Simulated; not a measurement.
Species: neutral darmstadtium. Configuration: [Rn] 5f14 6d9 7s1 (a chosen configuration; the ground configuration is not known). Calculated with a radial shooting solver on a logarithmic mesh with Libxc functionals: scalar-relativistic Kohn-Sham, PBEsol, spin-polarised, spherical densities, point nucleus; open shells are filled with parallel spins first (spin-orbit coupling, left out, can overturn this in heavy ions).

Normalised radial functions P(r) = r R(r), r in bohr:

| r | 5f up | 6p up | 6p down |
|---|---|---|---|
| 0.001873 | 0.0000 | 0.0141 | 0.0141 |
| 0.002559 | 0.0000 | 0.0223 | 0.0224 |
| 0.003496 | 0.0000 | 0.0350 | 0.0351 |
| 0.004776 | 0.0000 | 0.0541 | 0.0543 |
| 0.006524 | 0.0001 | 0.0817 | 0.0820 |
| 0.008913 | 0.0003 | 0.1189 | 0.1193 |
| 0.01218 | 0.0010 | 0.1636 | 0.1642 |
| 0.01664 | 0.0030 | 0.2062 | 0.2071 |
| 0.02273 | 0.0086 | 0.2250 | 0.2259 |
| 0.0313 | 0.0239 | 0.1829 | 0.1836 |
| 0.04276 | 0.0606 | 0.0509 | 0.0511 |
| 0.05841 | 0.1403 | -0.1508 | -0.1514 |
| 0.0798 | 0.2879 | -0.2982 | -0.2994 |
| 0.109 | 0.5017 | -0.2023 | -0.2031 |
| 0.1489 | 0.6966 | 0.1599 | 0.1605 |
| 0.2035 | 0.6753 | 0.4163 | 0.4179 |
| 0.278 | 0.2469 | 0.1165 | 0.1169 |
| 0.3798 | -0.5079 | -0.4786 | -0.4806 |
| 0.5188 | -1.1470 | -0.4743 | -0.4759 |
| 0.7088 | -1.2546 | 0.3194 | 0.3212 |
| 0.9683 | -0.8973 | 1.0118 | 1.0154 |
| 1.333 | -0.4374 | 0.9743 | 0.9744 |
| 1.822 | -0.1507 | 0.5245 | 0.5205 |
| 2.489 | -0.0348 | 0.1701 | 0.1668 |
| 3.4 | -0.0049 | 0.0314 | 0.0305 |
| 4.645 | -0.0004 | 0.0029 | 0.0028 |
| 6.346 | 0.0000 | 0.0001 | 0.0001 |
| 8.669 | 0.0000 | 0.0000 | 0.0000 |

5f up: eigenvalue -55.581 eV, 1 radial node at r = 0.310 bohr, <r> = 0.753 bohr, 90 % of the charge inside 1.14 bohr. 6p up: eigenvalue -52.874 eV, 4 radial nodes at r = 0.0465, 0.132, 0.295, 0.636 bohr, <r> = 1.23 bohr, 90 % of the charge inside 1.76 bohr. 6p down: eigenvalue -52.386 eV, 4 radial nodes at r = 0.0465, 0.132, 0.295, 0.636 bohr, <r> = 1.23 bohr, 90 % of the charge inside 1.76 bohr.

The run behind this took 0.41 s (wall time) on one thread (processor not recorded).
